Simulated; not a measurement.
The numbers below are computed, except where a source is named.
Problem. These are the eigenvalues of the occupied orbitals of an atom or ion with whole-number occupations (hartree). Level of theory: scalar-relativistic Kohn-Sham, B86b exchange with PBE correlation, spin-unpolarised, spherical densities, point nucleus (a radial shooting solver on a logarithmic mesh with Libxc functionals).

1s: -3937.058
2s: -726.7975
2p: -609.9935
3s: -181.2414
3p: -148.5468
3d: -118.8151
4s: -45.03768
4p: -34.34973
4d: -23.12664
4f: -11.05346
5s: -9.65806
5p: -6.43689
5d: -2.94515
6s: -1.49175
6p: -0.73964
7s: -0.14560
6d: -0.08327

Which element is it, and in what charge state? The configuration may be excited.

Solution. Z = 89, actinium, charge 0: Ac in [Rn] 6d1 7s2. The list shows which subshells hold electrons but not how many an open one holds; the 1s level, -3937.1 hartree, gives Z - s = 88.7 by -(Z - s)^2/2, which with screening and relativity narrows Z to a few neighbours, and the depths of the outer levels then fix element, charge and occupations together.

Timing: the run behind this needed 0.16 s on one thread (processor not recorded).
